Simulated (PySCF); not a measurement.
C$_{7}$H$_{7}$ as the 3-methylphenyl cation (an aryl cation, not benzyl or tropylium), charge +1, singlet, at a GFN2-xTB geometry (a state made from the parent by changing its charge).

Here is a job for PySCF.
```python
from pyscf import gto, scf

mol = gto.M(
    atom='''
C     2.293435    0.493911    0.321693
C     0.857489    0.188060    0.112994
C     0.496729   -1.187209   -0.057246
C    -0.803053   -1.299319   -0.217684
C    -1.893555   -0.555937   -0.275533
C    -1.481884    0.789163   -0.098973
C    -0.160158    1.132445    0.085670
H     2.619643    0.144548    1.301919
H     2.917536    0.006709   -0.425372
H     2.459312    1.567165    0.267873
H     1.247222   -1.957769   -0.038841
H    -2.920276   -0.834842   -0.423985
H    -2.267870    1.531078   -0.120321
H     0.090408    2.176423    0.213204
''',
    basis='sto-3g',
    charge=1,
    spin=0,
    verbose=4,
)

mf = scf.RHF(mol)
mf.kernel()
```

Question: What does this run give for the HOMO-LUMO gap, HOMO energy, number of basis functions, nuclear repulsion energy, total energy, Mulliken (on the basis functions themselves) charges in atom order?

Answer: 
```json
{
 "HOMO-LUMO gap": "10.45 eV",
 "HOMO energy": "-14.08 eV",
 "number_of_basis_functions": "42",
 "nuclear_repulsion_energy": "262.5703 Eh",
 "total_energy": "-265.5728 Eh",
 "Mulliken (on the basis functions themselves) charges in atom order": "C1 -0.19, C2 0.09, C3 -0.07, C4 0.30, C5 -0.06, C6 0.00, C7 -0.04, H8 0.11, H9 0.11, H10 0.11, H11 0.18, H12 0.19, H13 0.15, H14 0.13"
}
```
